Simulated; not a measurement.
Dispersion coefficients C6 (hartree bohr^6) between ground-configuration atoms and ions, from the Casimir-Polder integral (3/pi) of alpha_A(iw) alpha_B(iw). Calculated with a radial shooting solver on a logarithmic mesh with Libxc functionals: non-relativistic Kohn-Sham, LB94 model potential, spin-polarised, spherical densities, point nucleus; open shells are filled with parallel spins first (spin-orbit coupling, left out, can overturn this in heavy ions). Response by self-consistent Sternheimer equations with the Hartree and adiabatic LDA kernel. For heavy and open-shell atoms this level of theory can miss by tens of per cent.

| C6 | Rn | Ti | Cm | Ir | Hf | Co+ |
|---|---|---|---|---|---|---|
| Rn | 418.5 |  |  |  |  |  |
| Ti | 534.7 | 856.6 |  |  |  |  |
| Cm | 912.7 | 1502 | 2660 |  |  |  |
| Ir | 469.5 | 672.5 | 1165 | 557.5 |  |  |
| Hf | 651.6 | 1017 | 1780 | 808.6 | 1212 |  |
| Co+ | 99.04 | 118.7 | 203.4 | 108.2 | 146.3 | 24.55 |

Static polarisabilities (bohr^3): Rn ([Rn]) 33.99, Ti ([Ar] 3d2 4s2) 82.87, Cm ([Rn] 5f7 6d1 7s2) 164.5, Ir ([Xe] 4f14 5d7 6s2) 53.87, Hf ([Xe] 4f14 5d2 6s2) 95.34, Co+ ([Ar] 3d8) 7.100. The combination rule 2 Ca Cb / ((alpha_b/alpha_a) Ca + (alpha_a/alpha_b) Cb) gives 141.7 for Co+-Hf, against 146.3 from the integral.

Cost: 6 timed runs behind this took 1.3 to 4.5 s of wall time each (median 3.5 s), on one thread (processor not recorded).
